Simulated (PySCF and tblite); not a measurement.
Values are calculated unless marked as measured or tabulated.
System: C6H13N, numbered as in [CH3:1][CH2:2][CH2:3][CH:4]1[CH2:5][NH:6][CH2:7]1.

Motion: pyramidal inversion at N6. GFN2-xTB gives an electronic barrier of 5.8 kcal/mol and a reaction energy of 0.2 kcal/mol.

(1) What does PBE0/pcSseg-1 + D3(BJ) give on GFN2-xTB geometries?

Programs: tblite and PySCF.

Results:

(1) A barrier of 5.0 kcal/mol, 0.8 below the tight-binding barrier (from unrounded values), a reaction energy of 0.3 kcal/mol and, with GFN2-xTB thermal terms, ΔG‡(298 K) = 3.9 kcal/mol and k = 8.2×10⁹ s⁻¹ (1 equivalent path).

The run behind this (20 atoms in its input) took 89 s of wall time on one thread of Arm Neoverse V1, with a peak memory of 0.9 GiB. The host was shared with other jobs, which can slow a run.
